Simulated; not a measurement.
Reaction (ligand exchange at the Si–O bond): `CO[Si](C)(O)Cl` + NH₃ → `C[Si](N)(O)Cl` + CH₃OH

Calculated with an electronic-structure code (gas phase, PBE0-D4/def2-TZVP geometries, no zero-point term in ΔE). CBS: MP2 limit from def2 TZ/QZ plus the TZ coupled-cluster correction, frozen cores. This one scheme is used for every species. DFT in def2-TZVPP. One conformer a species, not always the lowest.

`CO[Si](C)(O)Cl`:

Z-matrix (Å, degrees):
```
C
O 1 1.409
H 1 1.095 2 111.3
H 1 1.091 2 108.1 3 -119.0
H 1 1.094 2 111.3 3 121.5
Si 2 1.628 1 126.5 3 -67.0
O 6 1.626 2 108.0 1 -169.2
C 6 1.842 2 114.3 1 70.2
Cl 6 2.070 2 107.0 1 -50.5
H 7 0.959 6 117.9 2 52.9
H 8 1.092 6 110.5 2 -179.3
H 8 1.092 6 110.1 2 60.8
H 8 1.092 6 110.8 2 -59.4
```

NH₃:

Z-matrix (Å, degrees):
```
N
H 1 1.013
H 1 1.013 2 107.1
H 1 1.013 2 107.1 3 -114.5
```

`C[Si](N)(O)Cl`:

```xyz
11

C     1.156   -0.952    0.031
Si   -0.408    0.033    0.069
N    -0.166    1.538   -0.670
O    -0.981    0.348    1.570
Cl   -1.872   -1.141   -0.846
H     1.504   -1.093   -0.996
H     0.999   -1.940    0.468
H     1.937   -0.438    0.595
H    -0.865    2.260   -0.596
H     0.368    1.619   -1.519
H    -1.669   -0.235    1.893
```

CH₃OH:

```xyz
6

C     0.114    0.330   -0.069
O    -0.407   -0.727    0.702
H     0.177    1.201    0.584
H    -0.532    0.587   -0.917
H     1.121    0.115   -0.447
H    -0.474   -1.506    0.146
```

```json
{"level": "r2SCAN-D4", "ΔE (eV)": "0.52"}
{"level": "PBE0-D4", "ΔE (eV)": "0.48"}
{"level": "PBE", "ΔE (eV)": "0.45"}
{"level": "MP2/def2-TZVPP", "ΔE (eV)": "0.54"}
{"level": "SCS-MP2/def2-TZVPP", "ΔE (eV)": "0.54"}
{"level": "CCSD(T)/def2-TZVPP", "ΔE (eV)": "0.54"}
{"level": "HF/def2-QZVPP", "ΔE (eV)": "0.53"}
{"level": "SCS-MP2/def2-QZVPP", "ΔE (eV)": "0.53"}
```

Problem. What does CCSD(T)/CBS give? (An estimate is asked.)

Solution. Computed: +0.52 eV. The listed levels differ from it by 0.00, -0.04, -0.07, 0.02, 0.02, 0.02, 0.01, 0.01 eV.

Largest T1 diagnostic among the species: 0.010.

The D4 term adds +0.04 eV with B3LYP and +0.03 eV with PBE0; it sums over pairs of atoms, weighted by their polarisabilities, and B3LYP, whose exchange is more repulsive, gets the larger term.

B3LYP here is the variant with VWN-RPA as its local correlation; programs differ in this.

CCSD(T)/CBS has its own doubt, a few kJ/mol and more with outer-core shells, so smaller differences from it don't rank the levels.

Wall times of runs on species here (4 to 13 atoms): PBE0-D4/def2-TZVPP single point (4 runs), 0.46 to 3.6 s each on 2 to 4 threads, plus one NVIDIA H100 GPU for one of the runs; CCSD(T)/def2-TZVPP single point (4 runs), 1.6 s to 3.1 min each on 2 to 4 threads, plus one NVIDIA H100 GPU for one of the runs; PBE0-D4/def2-TZVP relaxation (4 runs), 2.4 to 44 s each on 2 to 4 threads, plus one NVIDIA H100 GPU for one of the runs; CCSD(T)/def2-QZVPP single point (2 runs), 10 to 87 s each on 2 threads. They ran on AMD EPYC 7R13 or Arm Neoverse V1 (where recorded). Some hosts and some GPUs were shared, and the program was a development build.
